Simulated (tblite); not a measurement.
Species: C5H15NOSi2.
Numbering: `[CH2:1]=[CH:2][C@@H:3]([CH3:4])[Si@:5]([CH3:6])([OH:7])[SiH2:8][NH2:9]` (hydrogens: H10, H11 on C1; H12 on C2; H13 on C3; H14, H15, H16 on C4; H17, H18, H19 on C6; H20 on O7; H21, H22 on Si8; H23, H24 on N9)

Structure used (GFN2-xTB), in Å, numbered top down from 1:
```xyz
24
C5H15NOSi2 angstrom
C      2.092    1.786   -0.354
C      1.672    0.661   -0.911
C      1.190   -0.561   -0.212
C      1.453   -0.557    1.289
Si    -0.686   -0.809   -0.591
C     -1.263   -2.429    0.242
O     -0.642   -1.043   -2.218
Si    -2.050    0.962   -0.021
N     -1.081    2.127    0.798
H      2.163    1.916    0.713
H      2.411    2.625   -0.951
H      1.633    0.590   -1.991
H      1.720   -1.411   -0.659
H      2.505   -0.365    1.496
H      1.195   -1.523    1.717
H      0.856    0.204    1.785
H     -0.628   -3.271   -0.021
H     -1.269   -2.345    1.324
H     -2.276   -2.676   -0.065
H     -1.412   -1.313   -2.710
H     -3.105    0.634    0.949
H     -2.788    1.502   -1.189
H     -0.182    2.366    0.408
H     -1.520    2.950    1.178
```

Computed with GFN2-xTB (tblite): harmonic, unscaled wavenumbers at the GFN2-xTB geometry, gas phase. Errors from tens to a few hundred cm⁻¹ against measured bands are possible. Modes of hydrogen on silicon can be 10 to 20 % off. One conformer, not necessarily the lowest.

Harmonic wavenumbers (cm⁻¹): 25.5, 52.4, 94.8, 104.7, 123.8, 129.3, 138.6, 166.6, 195.9, 205.2, 229.7, 260.6, 272.8, 280.7, 292.8, 323.9, 422.7, 441.1, 532.0, 546.9, 580.1, 588.8, 688.0, 706.8, 716.1, 763.9, 795.3, 815.0, 826.4, 846.4, 863.2, 878.7, 900.2, 909.9, 995.7, 1017.4, 1030.1, 1090.7, 1152.9, 1177.1, 1304.2, 1307.7, 1374.4, 1410.4, 1422.9, 1491.0, 1498.1, 1513.0, 1518.0, 1520.4, 1700.3, 2068.2, 2187.3, 2905.0, 3008.0, 3026.2, 3028.4, 3030.7, 3038.5, 3049.7, 3057.6, 3096.3, 3119.3, 3438.9, 3490.0, 3678.2.

A = 1156, B = 1019, C = 763.9 MHz; mass 161.069 u (most abundant isotopes); point group C1, symmetry number 1.

Task: Zero-point energy?

Result: Half the sum of the wavenumbers: 41733 cm⁻¹ = 119.32 kcal/mol.

Task: What is S at 200 K and 1 bar for an ideal gas of classical rigid rotors and harmonic oscillators?

Result: Translation 39.18, rotation 29.07, vibration 33.48: S = 101.7 cal/(mol K).

Task: And Cp and H(200 K) − H(0)?

Result: Cp = 42.21 cal/(mol K), of which vibrations give 34.26 (their classical limit is 66 R = 131.2); H(200 K) − H(0) = 5.19 kcal/mol without the zero-point energy, 3.60 from vibrations.

Task: Which modes carry the vibrational entropy at 200 K?

Result: 25.5 cm⁻¹: 5.36; 52.4 cm⁻¹: 3.94; 94.8 cm⁻¹: 2.79; 104.7 cm⁻¹: 2.60; 123.8 cm⁻¹: 2.28; 129.3 cm⁻¹: 2.20 cal/(mol K); the other 60 give 14.32 together.

Task: What must be added to the electronic energy to get the Gibbs energy at 200 K and 1 bar?

Result: ZPE + [H(200 K) − H(0)] − T·S = 119.32 + 5.19 − 20.35 = 104.16 kcal/mol.

Task: Blend soft modes into free rotors: weight 1/[1 + (100 cm⁻¹/ν̃)⁴] for the oscillator and the rest for a rotor with moment μB/(μ + B), μ = h/(8π²ν), B = 10⁻⁴⁴ kg m². What vibrational entropy results?

Result: 31.06 cal/(mol K) in place of 33.48, which changes −T·S at 200 K by +0.48 kcal/mol.

Task: How do the functions run with temperature in this model?

Result: 
```tsv
T (K)	S (cal/(mol K))	Cp (cal/(mol K))	H − H(0) (kcal/mol)	G − H(0) (kcal/mol)	ln q(vib)
100	78.1	27.2	1.69	-6.12	3.20
300	121.4	55.5	10.09	-26.33	12.20
500	155.0	76.6	23.43	-54.08	20.42
800	195.7	96.3	49.61	-106.93	31.37
1000	218.2	105.2	69.80	-148.36	37.88
```

q(vib) and H(0) count from the zero-point level.

Hindered rotation and anharmonicity are outside this model. Other conformers, if any are populated, would add a mixing term that is left out. The structure is chiral; the term R ln 2 for an equal mix with its mirror image is left out.

The GFN2-xTB harmonic vibrations run behind this (24 atoms in its input) took 2.4 s of wall time on one thread of Arm Neoverse N1. The host was shared with other jobs.
